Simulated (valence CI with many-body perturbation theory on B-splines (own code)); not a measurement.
## Energy levels of Lv XIII

Method: relativistic CI+MBPT: four valence electrons over a frozen Dirac-Fock core [Rn] 5f14, radial functions for each j: 7 s, 7 p, 8 d, 6 f, 4 g, 1 h, with the one-electron correlation potential Σ1 (screened to all orders), the two-electron term Σ2, the three-electron term Σ3, Breit, model QED; selected single and double excitations, second order for the rest, scaled by the run's own slope (own B-spline code, finite nucleus).

No measured spectrum was set against this ion. As an estimate, terms of the open shell hold to 2 to 4 % of their energy, and close levels can change places. Excitations out of the core, of the other parity, are not computed and may begin above about 46.6 eV (a cautious bound); beyond it only levels of the ground parity were kept, without lifetimes. The start configuration was taken from a lighter ion of the sequence.

Levels 46 to 83 of 83, with energies above the lowest level, (6d3/2^4) J=0. "Leading %" is the weight of the configuration and term that name the level; weights of strongly mixed levels are sums over their largest components and can fall short. In the jj column 3d3/2^4 stands for four electrons in 3d with j = 3/2. Lifetimes count E1, E2, E3, M1 and M2 decay at the calculated energies, and are blank where another channel may lead or the interval is too uncertain; long ones can be off by a factor of two.

```csv
No.,Configuration,Term,J,E (eV),Leading %,Second component,Lifetime,Leading jj
46,6d³7s,³P,0,37.389,97,,14.8 μs,6d3/2^2 6d5/2 7s (95 %)
47,6d³7s,⁵P,3,38.666,48,34 % 6d³7s ³D,14.5 μs,6d3/2^2 6d5/2 7s (86 %)
48,6d³7s,³F,2,40.190,34,20 % 6d³7s ³P,12.0 μs,6d3/2^2 6d5/2 7s (93 %)
49,6d³7s,⁵F,4,41.909,54,19 % 6d³7s ³G,14.7 μs,6d3/2 6d5/2^2 7s (91 %)
50,6d³7s,⁵F,5,42.372,51,38 % 6d³7s ³H,15.8 μs,6d3/2 6d5/2^2 7s (93 %)
51,6d³7s,³F,3,42.960,36,22 % 6d³7s ⁵F,12.4 μs,6d3/2 6d5/2^2 7s (92 %)
52,6d³7s,³P,1,43.364,42,33 % 6d³7s ⁵P,14.0 μs,6d3/2 6d5/2^2 7s (96 %)
53,6d³7s,³D,2,43.418,34,32 % 6d³7s ⁵P,12.8 μs,6d3/2 6d5/2^2 7s (96 %)
54,6d³7s,³H,6,43.969,99,,14.2 μs,6d3/2 6d5/2^2 7s (99 %)
55,6d³7s,³F,3,43.972,41,26 % 6d³7s ⁵P,12.0 μs,6d3/2 6d5/2^2 7s (91 %)
56,6d³7s,³F,4,44.048,46,34 % 6d³7s ³H,11.4 μs,6d3/2 6d5/2^2 7s (99 %)
57,6d³7s,³P,1,44.649,52,32 % 6d³7s ³D,11.1 μs,6d3/2 6d5/2^2 7s (94 %)
58,6d³7s,³P,0,45.047,97,,9.20 μs,6d3/2 6d5/2^2 7s (95 %)
59,6d³7p,³F°,2,45.111,40,32 % 6d³7p ⁵G°,362 ps,6d3/2^3 7p1/2 (97 %)
60,6d³7s,³D,3,45.153,50,44 % 6d³7s ³F,12.0 μs,6d3/2 6d5/2^2 7s (96 %)
61,6d³7s,¹H,5,45.197,66,30 % 6d³7s ³H,12.0 μs,6d3/2 6d5/2^2 7s (97 %)
62,6d³7s,³P,2,45.390,37,19 % 6d³7s ¹D,10.0 μs,6d3/2 6d5/2^2 7s (92 %)
63,6d³7s,³F,4,45.401,75,14 % 6d³7s ¹G,11.8 μs,6d3/2 6d5/2^2 7s (97 %)
64,6d³7s,³F,2,46.147,36,30 % 6d³7s ¹D,11.0 μs,6d3/2 6d5/2^2 7s (94 %)
65,6d³7p,³D°,1,46.443,42,22 % 6d³7p ⁵F°,38.6 ps,6d3/2^3 7p1/2 (96 %)
66,6d³7s,¹F,3,46.485,67,10 % 6d³7s ³F,11.2 μs,6d3/2 6d5/2^2 7s (92 %)
67,6d³7s,³D,1,48.081,78,14 % 6d³7s ¹P,,6d3/2 6d5/2^2 7s (96 %)
68,6d³7s,³D,2,48.288,42,26 % 6d³7s ¹D,,6d3/2 6d5/2^2 7s (86 %)
69,6d³7s,³G,5,50.153,53,28 % 6d³7s ⁵F,,6d5/2^3 7s (94 %)
70,6d³7s,³F,4,51.782,40,30 % 6d³7s ¹G,,6d5/2^3 7s (97 %)
71,6d³7s,³P,2,52.566,31,28 % 6d³7s ³D,,6d5/2^3 7s (87 %)
72,6d³7s,³D,1,53.001,37,33 % 6d³7s ¹P,,6d5/2^3 7s (94 %)
73,6d³7s,³D,3,53.708,59,14 % 6d³7s ¹F,,6d5/2^3 7s (93 %)
74,6d³7s,¹D,2,54.766,45,17 % 6d³7s ³D,,6d5/2^3 7s (92 %)
75,6d²7s²,³F,2,57.976,74,21 % 6d²7s² ¹D,,6d3/2^2 7s^2 (96 %)
76,6d²7s²,³P,0,61.018,71,26 % 6d²7s² ¹S,,6d3/2^2 7s^2 (95 %)
77,6d²7s²,³F,3,65.101,98,,,6d3/2 6d5/2 7s^2 (98 %)
78,6d²7s²,³P,2,66.614,48,31 % 6d²7s² ¹D,,6d3/2 6d5/2 7s^2 (96 %)
79,6d²7s²,¹G,4,67.007,65,33 % 6d²7s² ³F,,6d3/2 6d5/2 7s^2 (95 %)
80,6d²7s²,³P,1,67.094,97,,,6d3/2 6d5/2 7s^2 (97 %)
81,6d²7s²,³F,4,73.474,65,33 % 6d²7s² ¹G,,6d5/2^2 7s^2 (96 %)
82,6d²7s²,³P,2,74.613,46,46 % 6d²7s² ¹D,,6d5/2^2 7s^2 (97 %)
83,6d²7s²,¹S,0,77.909,72,26 % 6d²7s² ³P,,6d5/2^2 7s^2 (96 %)
```

The run behind this needed 5.6 min of wall time on one thread of Intel Xeon at 2.3 GHz. The host was shared with other jobs.
